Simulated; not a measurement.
All values below come from PBE-D3(BJ)/def2-SVP. Isolated molecules, 0 K electronic values unless said otherwise.  In the def2 sets, heavy atoms carry core potentials.

Reference species: In15Sb15H36 rod of 6 cages (neutral, multiplicity 1).

```yaml
LUMO: -3.60 eV
vertical ionisation energy (Delta-SCF): 6.19 eV
HOMO: -4.97 eV
```

After one change: the LUMO rises to -2.74 eV; the vertical ionisation energy (Delta-SCF) goes up by 1.04 eV; the HOMO falls by 0.67 eV.

Which change was made? The new species is one of these.
A) In7Sb7H20 rod of 2 cages
B) In11Sb11H28 rod of 4 cages
C) In19Sb19H44 rod of 8 cages

A, In7Sb7H20 rod of 2 cages
